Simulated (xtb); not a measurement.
C₄H₉O (SMILES C1CC[OH+]C1), charge +1, singlet, geometry from GFN2-xTB.

xtb was given this input:
```
$ xtb mol.xyz --gfn 2 --chrg 1 --ohess --json

# file mol.xyz
14

C     -0.00447944    -1.28472879     0.09392042
C      1.23954683    -0.37690799     0.08282651
C      0.68440553     1.04470378    -0.06175191
O     -0.74163892     0.90458995    -0.37031417
C     -1.15092608    -0.31491245     0.32720489
H     -0.12187878    -1.80153494    -0.85891324
H      0.04576841    -2.03792154     0.87515177
H      1.90529941    -0.63552379    -0.73769529
H      1.80459289    -0.46948605     1.00710049
H      1.15957586     1.63391109    -0.84446657
H      0.72977715     1.59910521     0.87765499
H     -0.83620533     0.74778215    -1.33255069
H     -2.11628290    -0.64158325    -0.05666754
H     -1.24881633    -0.04039584     1.37970000
```

Task: What does this run give for the harmonic frequencies (imaginary ones negative), HOMO-LUMO gap, total energy at the end of the optimisation, zero-point energy?

Result: 
| Property | Result |
|---|---|
| harmonic frequencies (imaginary ones negative) | 36, 268, 582, 627, 816, 836, 866, 873, 930, 957, 991, 1026, 1053, 1098, 1152, 1165, 1193, 1197, 1217, 1279, 1289, 1291, 1306, 1438, 1447, 1474, 1494, 3008, 3015, 3019, 3037, 3040, 3046, 3055, 3066, 3262 cm⁻¹ |
| HOMO-LUMO gap | 9.10 eV |
| total energy at the end of the optimisation | -16.758978 Ha |
| zero-point energy | 79.3 kcal/mol |
